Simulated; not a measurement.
Reactions of `F[Si](F)(F)O[Si](Cl)(Cl)Cl`.

Computed with an electronic-structure code on PBE0-D4/def2-TZVP structures; ΔE is electronic, products minus reactants. CBS: MP2 limit from def2 TZ/QZ plus the TZ coupled-cluster correction, frozen cores. This one scheme is used for every species. Functionals use def2-TZVPP. B3LYP here is the variant with VWN-RPA as its local correlation; programs differ in this. No spin–orbit coupling; open shells (•) take unrestricted orbitals. def2 core potentials past Kr. For I outer-core shells are correlated without core-valence functions, which leaves a few kJ/mol of doubt a bond. One conformer a species, not always the lowest.

```json
{"reaction": "`F[Si](F)(F)O[Si](Cl)(Cl)Cl` → `[O][Si](F)(F)F`• + `Cl[Si](Cl)Cl`•", "B3LYP-D4 (eV)": "5.96", "B2PLYP (eV)": "5.99", "ωB97M-V (eV)": "6.21"}
{"reaction": "`F[Si](F)(F)O[Si](Cl)(Cl)Cl` + `CC(C)N` → `CC(C)N[Si](Cl)(Cl)Cl` + `O[Si](F)(F)F`", "B3LYP-D4 (eV)": "0.44", "B2PLYP (eV)": "0.45", "ωB97M-V (eV)": "0.40"}
{"reaction": "`F[Si](F)(F)O[Si](Cl)(Cl)Cl` + `FBF` → `FB(F)[Si](F)(F)F` + `O[Si](Cl)(Cl)Cl`", "B3LYP-D4 (eV)": "1.67", "B2PLYP (eV)": "1.66", "ωB97M-V (eV)": "1.65"}
{"reaction": "`F[Si](F)(F)O[Si](Cl)(Cl)Cl` + CH₃OH → `CO[Si](F)(F)F` + `O[Si](Cl)(Cl)Cl`", "B3LYP-D4 (eV)": "0.12", "B2PLYP (eV)": "0.06", "ωB97M-V (eV)": "0.07"}
{"reaction": "`F[Si](F)(F)O[Si](Cl)(Cl)Cl` + H₂S → `S[Si](Cl)(Cl)Cl` + `O[Si](F)(F)F`", "B3LYP-D4 (eV)": "0.68", "B2PLYP (eV)": "0.64", "ωB97M-V (eV)": "0.62"}
{"reaction": "`F[Si](F)(F)O[Si](Cl)(Cl)Cl` + CH₃NH₂ → `CN[Si](Cl)(Cl)Cl` + `O[Si](F)(F)F`", "B3LYP-D4 (eV)": "0.48", "B2PLYP (eV)": "0.45", "ωB97M-V (eV)": "0.42"}
{"reaction": "`F[Si](F)(F)O[Si](Cl)(Cl)Cl` + `BC` → `CB[Si](F)(F)F` + `O[Si](Cl)(Cl)Cl`", "B3LYP-D4 (eV)": "1.46", "B2PLYP (eV)": "1.46", "ωB97M-V (eV)": "1.45"}
{"reaction": "`F[Si](F)(F)O[Si](Cl)(Cl)Cl` + HI → `Cl[Si](Cl)(Cl)I` + `O[Si](F)(F)F`", "B3LYP-D4 (eV)": "0.52", "B2PLYP (eV)": "0.48", "ωB97M-V (eV)": "0.47"}
{"reaction": "`F[Si](F)(F)O[Si](Cl)(Cl)Cl` + `F[Si](F)(F)S` → `F[Si](F)(F)S[Si](F)(F)F` + `O[Si](Cl)(Cl)Cl`", "B3LYP-D4 (eV)": "0.77", "B2PLYP (eV)": "0.80", "ωB97M-V (eV)": "0.72"}
```

(1) Give the CCSD(T)/CBS values in the same order. (Best estimate.)

Largest T1 diagnostic: 0.013, for `FB(F)[Si](F)(F)F`.

## Answers

(1) The calculation gave: 6.32, 0.41, 1.70, 0.10, 0.63, 0.43, 1.48, 0.42, 0.78 eV.

Wall times of runs on species here (2 to 16 atoms): PBE0-D4/def2-TZVPP single point (21 runs), 0.25 to 7.5 s each on 2 to 8 threads, plus one NVIDIA H100 GPU for 3 of the runs; wB97M-V/def2-TZVPP single point (21 runs), 0.7 to 33 s each on 2 to 8 threads, plus one NVIDIA H100 GPU for 3 of the runs; PBE0-D4/def2-TZVP relaxation (21 runs), 0.6 to 75 s each on 2 to 8 threads, plus one NVIDIA H100 GPU for 3 of the runs; PBE0-D4/def2-TZVP vibrational analysis (21 runs), 2.9 s to 2.7 min each on 2 to 8 threads, plus one NVIDIA H100 GPU for 3 of the runs. They ran on various AMD EPYC, Arm Neoverse and Intel Xeon processors (where recorded). Some hosts and some GPUs were shared, and the program was a development build.
